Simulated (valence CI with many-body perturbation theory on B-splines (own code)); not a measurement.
## Cf⁸⁴⁺: E2, M1 decay

Computed by configuration interaction combined with many-body perturbation theory (CI+MBPT): four valence electrons over a frozen Dirac-Fock core [Ne], radial functions for each j: 11 s, 11 p, 9 d, 7 f, 5 g, 2 h, 1 i, with the one-electron correlation potential Σ1, the two-electron term Σ2, the three-electron term Σ3, Breit, model QED; selected CI, second order for the rest (own B-spline code, finite nucleus).

The last digits are not significant, and no measured levels were compared; by estimate large intervals hold to a few tenths of a per cent, small ones and those within an open d or f shell to about a per cent.

Lines 1 to 18 of 18 in falling wavelength, among levels below 3946.9 eV, chosen from the decays that carry over 1 % of a level's rate. Wavelengths and rates use the calculated energies. Electric multipoles are in the length gauge, E1 and E2 with the static RPA response of the core. S is in atomic units (e²a₀⁴ for E2 and M2, e²a₀⁶ for E3), for M1 in squared Bohr magnetons. Weak lines are less certain than strong ones. Lines between different terms over intervals too small for the method are left out, as are lines whose strength nearly cancels.

Levels are named by their leading jj configuration (3d3/2^4 stands for four electrons in 3d with j = 3/2), which in mixed levels can hold well under half, so a name can repeat and another be missing. Letters in brackets count levels of one name in rising energy.

```tsv
λ vac (Å)	Upper	Lower	Type	A (s⁻¹)	S (a.u.)
9.030	(3s 3p1/2 3p3/2 3d5/2) J=4 [a]	(3s 3p1/2^2 3d5/2) J=3	M1	1.34e+10	3.30e+00
8.878	(3s 3p1/2 3p3/2 3d3/2) J=0	(3s 3p1/2^2 3d3/2) J=1	M1	1.37e+10	3.56e-01
8.859	(3s 3p1/2 3p3/2 3d3/2) J=1 [a]	(3s 3p1/2^2 3d3/2) J=1	M1	1.30e+10	1.00e+00
8.821	(3s 3p1/2 3p3/2 3d5/2) J=5	(3s 3p1/2^2 3d5/2) J=3	E2	1.05e+09	5.51e-04
8.744	(3s^2 3p3/2 3d5/2) J=4	(3s^2 3p1/2 3d5/2) J=3	M1	1.29e+10	2.87e+00
8.744	(3s^2 3p3/2 3d5/2) J=4	(3s^2 3p1/2 3d5/2) J=3	E2	4.55e+08	1.87e-04
8.722	(3s^2 3p3/2 3d5/2) J=4	(3s^2 3p1/2 3d5/2) J=2	E2	8.32e+08	3.37e-04
8.670	(3s^2 3p1/2 3p3/2) J=1	(3s^2 3p1/2^2) J=0	M1	1.69e+10	1.22e+00
8.597	(3s^2 3p1/2 3p3/2) J=2	(3s^2 3p1/2^2) J=0	E2	1.14e+09	2.39e-04
8.597	(3s^2 3p3/2^2) J=2	(3s^2 3p1/2 3p3/2) J=2	M1	1.29e+10	1.52e+00
8.597	(3s^2 3p3/2^2) J=2	(3s^2 3p1/2 3p3/2) J=2	E2	2.01e+09	4.21e-04
8.525	(3s^2 3p3/2^2) J=2	(3s^2 3p1/2 3p3/2) J=1	M1	1.29e+10	1.49e+00
8.525	(3s^2 3p3/2^2) J=2	(3s^2 3p1/2 3p3/2) J=1	E2	8.76e+08	1.76e-04
8.427	(3s^2 3p3/2^2) J=0	(3s^2 3p1/2 3p3/2) J=2	E2	3.10e+09	1.18e-04
8.359	(3s^2 3p3/2^2) J=0	(3s^2 3p1/2 3p3/2) J=1	M1	2.71e+10	5.86e-01
6.149	(3s 3p1/2 3p3/2 3d3/2) J=4	(3s^2 3p1/2 3p3/2) J=2	E2	3.90e+09	2.75e-04
6.087	(3s 3p1/2^2 3d3/2) J=2	(3s^2 3p1/2^2) J=0	E2	5.01e+09	1.87e-04
5.241	(3s 3p1/2^2 3d5/2) J=2	(3s^2 3p1/2^2) J=0	E2	1.84e+10	3.25e-04
```

The run behind this took 3.1 min of wall time on one thread of Intel Xeon 6975P-C (Granite Rapids). The host was shared, so the time is rough.
